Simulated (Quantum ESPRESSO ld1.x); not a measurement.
All-electron atom: Cm83+ in [Ne] 3s2 3p1 (the NIST ground configuration).

All-electron calculation, scalar-relativistic Kohn-Sham, LDA (Slater exchange, VWN5 correlation), spin-unpolarised, spherical densities, point nucleus. Program: ld1.x of Quantum ESPRESSO 7.5.

Energy parts (Ry):
part                       energy
total                  -42863.102
kinetic                 54697.126
electron-nucleus      -100032.080
Hartree                  2869.207
exchange-correlation     -397.355

Orbitals (lengths in bohr, moments of r in powers of bohr; <r^-3> diverges for s and p1/2; r(90%) holds 90 % of the orbital's charge):
| orbital | occ. | eigenvalue (Ry) | <r^4> | <r^-3> | <1/r> | r(90%) |
|---|---|---|---|---|---|---|
| 1s | 2 | -10088.4 | 1.545e-07 | - | 133.3 | 0.0238 |
| 2s | 2 | -2387.97 | 0.00001971 | - | 31.76 | 0.0830 |
| 2p | 6 | -2060.53 | 0.00001838 | 58630 | 25.81 | 0.0815 |
| 3s | 2 | -967.867 | 0.0005406 | - | 12.56 | 0.189 |
| 3p | 1 | -873.732 | 0.0006095 | 17330 | 10.88 | 0.195 |
| 3d | 0 | -815.339 | 0.0004109 | 1918 | 10.05 | 0.178 |
| 4s | 0 | -515.137 | 0.006008 | - | 6.587 | 0.342 |

The highest occupied level is 3p at -11887.7 eV. For comparison, the ionisation energy in NIST's Atomic Spectra Database is 12950 eV (theoretical). In exact Kohn-Sham theory the highest level is minus the ionisation energy, but local and semilocal functionals leave it too shallow, through self-interaction and a potential that decays too fast; potentials with the right tail come closer. The density falls to 0.001 e/bohr^3 at r = 0.41 bohr.

Beside tabulated values, note that spin-unpolarised runs miss the spin-polarisation part of the exchange energy of open shells, and scalar-relativistic runs lack spin-orbit coupling.

Run time: the run behind this took 1.4 s of wall time on one thread (processor not recorded).
